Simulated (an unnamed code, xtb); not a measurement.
**Isomers of CH3AlOSi in order of energy**

3 gas-phase structures of CH3AlOSi, found in a search over its isomers (lower ones may exist). Each was relaxed with GFN2-xTB:

A. a singlet given by its coordinates
B. `O=[Si]=[CH][AlH2]`, a singlet
C. a singlet given by its coordinates

C (Å):

```yaml
atoms:
  - { symbol: C, position_ang: [0.5103, 0.6888, -0.3688] }
  - { symbol: Al, position_ang: [0.2631, -0.5924, 1.1532] }
  - { symbol: O, position_ang: [-1.0949, 0.3172, 1.6954] }
  - { symbol: Si, position_ang: [-1.0888, 1.4910, 0.5292] }
  - { symbol: H, position_ang: [1.3936, 1.3346, -0.4024] }
  - { symbol: H, position_ang: [0.3423, 0.3540, -1.3973] }
  - { symbol: H, position_ang: [0.7430, -1.8554, 1.8835] }
```

Close contacts (Å): C1–Al2 2.00, C1–Si4 2.00, Al2–O3 1.72, Al2–Si4 2.56, O3–Si4 1.65, C1–H5 1.09, C1–H6 1.09, Al2–H7 1.54.

A (Å):

```yaml
atoms:
  - { symbol: C, position_ang: [1.1669, 0.2621, 0.4697] }
  - { symbol: Al, position_ang: [-0.7640, 0.3825, 0.0347] }
  - { symbol: O, position_ang: [-0.5374, -0.8925, -1.1510] }
  - { symbol: Si, position_ang: [1.0724, -1.0090, -0.8042] }
  - { symbol: H, position_ang: [1.5825, -2.0514, -1.6798] }
  - { symbol: H, position_ang: [-2.1350, 1.0210, 0.2683] }
  - { symbol: H, position_ang: [2.0304, 0.5832, 1.0312] }
```

Close contacts (Å): C1–Al2 1.98, C1–Si4 1.80, Al2–O3 1.76, Al2–Si4 2.45, O3–Si4 1.65, C1–H7 1.08, Al2–H6 1.53, Si4–H5 1.45.

**Question.** Which do you expect lowest at r2SCAN-D4/def2-SVP, and how would the others follow?

**Answer.** Calculated order at r2SCAN-D4/def2-SVP: C (0.0), A (17.2), B (57.5) kcal/mol.

Energies above the lowest of each column, in kcal/mol; the last columns are at PBE0-D3(BJ)/pcseg-1 geometries and were run for some of them only (a dash: not run or not comparable):

| structure | GFN2-xTB | HF/STO-3G | r2SCAN-D4/def2-SVP | PBE0-D3(BJ)/pcseg-1 | CCSD(T)/def2-TZVP |
| --- | --- | --- | --- | --- | --- |
| C | 0.0 | 0.0 | 0.0 | 0.0 | 0.0 |
| A | 6.4 | 65.7 | 17.2 | 15.5 | 13.6 |
| B | 11.2 | 121.8 | 57.5 | – | – |

Every level run on C puts it lowest or level with the lowest. Some further structures that were screened fall inside this span and aren't listed. Flexible structures stand in one conformer each, not always the lowest. Frequencies (PBE0-D3(BJ)/pcseg-1) were run for A, C alone.

Programs: unnamed code, xtb 6.7.1.

Wall times with 7 atoms in the input: unnamed code (12 runs), 0.12 to 48 s each. They ran on 2 threads of Arm Neoverse V1. Each time covers all that its run computed. The hosts were shared, and the unnamed code was a development build.
